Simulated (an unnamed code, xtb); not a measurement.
One start relaxed at several levels (xtb for GFN2-xTB, else the unnamed code in def2-TZVP with def2 ECPs; the unnamed code runs unrestricted): [YCl3]+ (intended: bonds Y1–Cl2, Y1–Cl3, Y1–Cl4), positions of Y1 and Cl4 exchanged.

```xyz
4

Y     -1.6946    -1.7701     0.3737
Cl     0.0405     1.2443    -2.1435
Cl     1.6542     0.5257     1.7697
Cl     0.0000     0.0000     0.0000
```
Charge +1, spin multiplicity 2.

Bonds are judged by distance (1.2 times the sum of covalent radii, 1.32 for bridging hydrogen, 1.5 where pieces are held stiffly; atoms across a flat four-ring of two O, N, S or halogen bridges, and doubly bridged s-block atoms, are not joined).

The multiplicity alone is fixed; the levels may sit in different spatial states.

```json
[
 {"level": "GFN2-xTB", "first stationary point": "minimum", "lowering from it (kcal/mol)": "0.0", "final structure": "formed Cl–Cl, Cl–Cl (bonds: 2 Cl–Cl, 3 Cl–Y)", "point group": "C2v", "Cl–Y bonds (Å)": "3.242 to 3.272", "lowest mode (cm⁻¹)": "49", "rough cost (core-s, shared machine)": "-"},
 {"level": "PBE", "first stationary point": "minimum", "lowering from it (kcal/mol)": "0.0", "final structure": "same bonds", "point group": "Cs", "Cl–Y bonds (Å)": "2.355 to 2.512", "lowest mode (cm⁻¹)": "61", "rough cost (core-s, shared machine)": "300"},
 {"level": "PBE0", "first stationary point": "minimum", "lowering from it (kcal/mol)": "0.0", "final structure": "same bonds", "point group": "Cs", "Cl–Y bonds (Å)": "2.346 to 2.504", "lowest mode (cm⁻¹)": "61", "rough cost (core-s, shared machine)": "800"}
]
```

Spin–orbit coupling is left out, which matters for heavy atoms. The multiplicity was held at 2; other spin states were not compared, and one may lie lower.
GFN2-xTB: Another start of this set ends 13.4 kcal/mol lower at this level (the intended structure, bonds Y1–Cl2, Y1–Cl3, Y1–Cl4; C3v).
GFN2-xTB: This xTB method has no spin polarisation; the multiplicity only sets the occupations.
PBE: At the end point <S²> = 0.75.
PBE, PBE0: The run left the plane of its flat start without a push: numerical noise or an electronic solution of lower symmetry broke it.
PBE0: At the end point <S²> = 0.76.
